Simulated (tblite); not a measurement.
C₃H₅NSSi.
Atom-mapped SMILES: `[CH2:1]=[N:2][C:3]1=[CH:4][SiH2:5][S:6]1` (hydrogens: H7, H8 on C1; H9 on C4; H10, H11 on Si5)

Computed geometry: GFN2-xTB, gas phase.

**Question.** List the bond lengths, angles and torsions at this level.

**Answer.** 
| bond | length (pm) |
| --- | --- |
| C1=N2 | 126.2 |
| N2–C3 | 135.0 |
| C3=C4 | 134.9 |
| C4–Si5 | 187.2 |
| Si5–S6 | 219.0 |
| C3–S6 | 181.7 |
| C1–H7 | 107.9 |
| C1–H8 | 109.2 |
| C4–H9 | 107.6 |
| Si5–H10, Si5–H11 | 145.3 |

Bonds in one row agree within 1 pm and their mean is given. A selection of angles:
| angle | degrees |
| --- | --- |
| N2–C1–H7 | 118.2 |
| N2–C1–H8 | 123.3 |
| H7–C1–H8 | 118.5 |
| C1–N2–C3 | 122.1 |
| N2–C3–C4 | 127.1 |
| N2–C3–S6 | 125.2 |
| C4–C3–S6 | 107.6 |
| C3–C4–Si5 | 98.8 |
| C3–C4–H9 | 124.1 |
| Si5–C4–H9 | 137.0 |
| C4–Si5–S6 | 78.1 |
| C4–Si5–H10 | 117.3 |
| S6–Si5–H10 | 110.1 |
| H10–Si5–H11 | 116.8 |
| C3–S6–Si5 | 75.4 |

Dihedral angles: C1–N2–C3–C4 180° (antiperiplanar); N2–C3–C4–Si5 180° (antiperiplanar); C3–C4–Si5–S6 0° (synperiplanar); C4–Si5–S6–C3 0° (synperiplanar); N2–C3–S6–Si5 180° (antiperiplanar).

Si5 (SiH2 silicon) has angles from 78.1° to 117.3°. N2 (imine nitrogen) is bent (angle 122.1°). The 6 heavy atoms lie in one plane (0.001 Å rms). The 4-membered ring C3–C4–Si5–S6 has internal angles of 75.4° to 107.6° (sum 360°, against 360° for a flat polygon); it is planar, 0.00 Å rms from its mean plane, widest ring torsion 0°. Of the pairs four or more bonds apart, S6···H8 is among the closest relative to their van der Waals radii: 2.68 Å, 89 % of the sum of Bondi's values. The 2 C–N bonds span 1.262 Å (C1=N2, drawn double) to 1.350 Å (N2–C3, drawn single), a spread of 0.088 Å.

Point group: Cs (tolerance 0.08 Å). Its GFN2-xTB frequencies are all real (lowest 71 cm⁻¹). The numbers are those of one conformer.

Time: 0.3 s wall. Hardware: Arm Neoverse N1, one thread, on a shared host. That covers the optimisation of the geometry.
